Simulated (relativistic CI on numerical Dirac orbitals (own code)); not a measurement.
Electric-dipole lines of Es⁸⁹⁺

Method of calculation: Dirac-Coulomb-Breit CI, KLI orbitals optimised for each configuration, model QED (radiative potential, 1s self-energy scaled to tabulated hydrogen-like ionisation energies), unscaled Slater integrals (own radial code, finite nucleus).

CI space (outside the closed core 1s2): 2s2 2p6, 2s2 2p5 3s, 2s2 2p5 3p, 2s2 2p5 3d, 2s 2p6 3s, 2s 2p6 3p, 2s 2p6 3d, 2s2 2p5 4s, 2s2 2p5 4p, 2s2 2p5 4d, 2s2 2p5 4f, 2s2 2p4 3s2, 2s2 2p4 3s 3p, 2s2 2p4 3s 3d, 2s2 2p4 3p2, 2s2 2p4 3p 3d. Levels of other configurations are missing.

| λ vac (nm) | Lower | Upper | A (s⁻¹) | log gf | S velocity/length |
| --- | --- | --- | --- | --- | --- |
| 0.05475 | 2s2 2p6 1S_0 [1] | 2s2 2p5 4d 1P°_1 [45] | 4.81e+15 | -0.19 | 0.98 |
| 0.05507 | 2s2 2p6 1S_0 [1] | 2s2 2p5 3d 3D°_1 [41] | 4.83e+15 | -0.18 | 0.99 |
| 0.07201 | 2s2 2p6 1S_0 [1] | 2s2 2p5 3d 1P°_1 [17] | 9.52e+15 | 0.35 | 0.99 |
| 0.16572 | 2s2 2p5 3p 3D_2 [4] | 2s2 2p5 4d 3F°_3 [37] | 3.09e+14 | -0.05 | 0.98 |
| 0.19244 | 2s2 2p5 3s 3P°_2 [2] | 2s 2p6 3s 3S_1 [22] | 3.79e+14 | -0.20 | 0.97 |
| 0.20552 | 2s2 2p5 3p 3D_3 [6] | 2s2 2p5 4d 3F°_4 [42] | 4.54e+14 | 0.41 | 0.99 |
| 0.20590 | 2s2 2p5 3p 3P_2 [8] | 2s2 2p5 4d 3D°_3 [44] | 3.63e+14 | 0.21 | 0.99 |
| 0.21214 | 2s2 2p5 3d 3F°_2 [40] | 2s2 2p5 4f 3G_3 [72] | 7.32e+14 | 0.54 | 1.00 |
| 0.21235 | 2s2 2p5 3d 3F°_3 [11] | 2s2 2p5 4f 3G_4 [47] | 9.11e+14 | 0.74 | 1.00 |
| 0.21240 | 2s2 2p5 3d 3P°_1 [12] | 2s2 2p5 4f 3F_2 [48] | 5.56e+14 | 0.27 | 1.00 |
| 0.21272 | 2s2 2p5 3d 3D°_2 [13] | 2s2 2p5 4f 3F_3 [49] | 7.25e+14 | 0.54 | 1.00 |
| 0.22229 | 2s2 2p5 3d 3F°_4 [14] | 2s2 2p5 4f 3G_5 [50] | 9.22e+14 | 0.88 | 1.00 |
| 0.22243 | 2s2 2p5 3d 3P°_2 [54] | 2s2 2p5 4f 3D_3 [75] | 8.73e+14 | 0.66 | 1.00 |
| 0.22256 | 2s2 2p5 3d 3F°_3 [55] | 2s2 2p5 4f 3G_4 [74] | 9.20e+14 | 0.79 | 1.00 |
| 0.22264 | 2s2 2p5 3d 1D°_2 [15] | 2s2 2p5 4f 1F_3 [52] | 7.47e+14 | 0.59 | 1.00 |
| 0.22312 | 2s2 2p5 3d 3D°_3 [16] | 2s2 2p5 4f 3F_4 [53] | 8.18e+14 | 0.74 | 1.00 |
| 0.22479 | 2s2 2p5 3d 1P°_1 [17] | 2s2 2p5 4f 1D_2 [51] | 7.23e+14 | 0.44 | 1.00 |
| 0.67630 | 2s2 2p5 3s 3P°_2 [2] | 2s2 2p5 3p 3D_3 [6] | 3.31e+13 | 0.20 | 1.03 |
| 0.67756 | 2s2 2p5 3p 3D_2 [4] | 2s2 2p5 3d 3F°_3 [11] | 2.36e+13 | 0.06 | 0.98 |
| 1.6525 | 2s2 2p5 4s 3P°_2 [26] | 2s2 2p5 4p 3D_3 [32] | 7.91e+12 | 0.36 | 1.02 |

Terms are leading LS components. Brackets give the number of a level in order of energy, since labels repeat. The list gives strong lines, with weight on those to low levels, among the lowest 76 of 387 levels, so that lines to higher ones, which can be the strongest, are missing. Levels whose partners in the same complex of configurations lie outside the list can be far off, and so can their lines. Rates are taken at the computed energies, electric ones in the length gauge. A velocity-to-length ratio far from 1 marks an uncertain rate.

At this charge energies of transitions that change n are usually good to better than 1 %, and those within a shell (Δn = 0) to a few per cent.

LS names give the leading component of a level, which can be under half, so a name can repeat, a term be missing and a line seem to break the LS rules.

Timing: the calculation behind this needed 0.57 s on one thread (processor not recorded).
